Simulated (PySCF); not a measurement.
A spin–spin coupling run with PySCF 2.14.0 with density-fitted response routines (density fitting, non-relativistic, gas phase) on `C=C[CH2][GeH2][GeH3]`, C₃H₁₀Ge₂:

```
{"job": {"kind": "j", "xc": "B3LYP", "basis": "pcJ-1"}, "charge": 0, "multiplicity": 1}
C      2.162210     0.151337    -1.072022
C      1.492606    -0.092173     0.057812
C      0.763359    -1.350116     0.379297
Ge    -1.190658    -1.151441     0.134274
Ge    -2.016859     0.854603     1.216289
H      2.650530     1.112906    -1.247517
H      2.246607    -0.603261    -1.861141
H      1.438216     0.702988     0.812948
H      0.928193    -1.657519     1.424299
H      1.084763    -2.178972    -0.270754
H     -1.488081    -1.080489    -1.377696
H     -1.906076    -2.390218     0.717492
H     -1.212430     2.086342     0.760075
H     -1.879690     0.732694     2.747014
H     -3.500799     1.090527     0.880295
```

Hardware: 1 thread of an Arm Neoverse V1, shared host. The job also computes field gradients.

Question: How large is the calculation?

Answer: 92 electrons, 263 basis functions and 1239 auxiliary functions.

Question: How long does it take?

Answer: 74 s of wall time, with 12 SCF cycles. Times on a shared host scatter by some tens of per cent.

Question: And these other runs on the same molecule and hardware: GIAO shielding at B97-2/pcSseg-1; GIAO shielding at PBE0/pcSseg-1?

Answer: B97-2/pcSseg-1: 183 functions, 23 s; PBE0/pcSseg-1: 183 functions, 25 s.
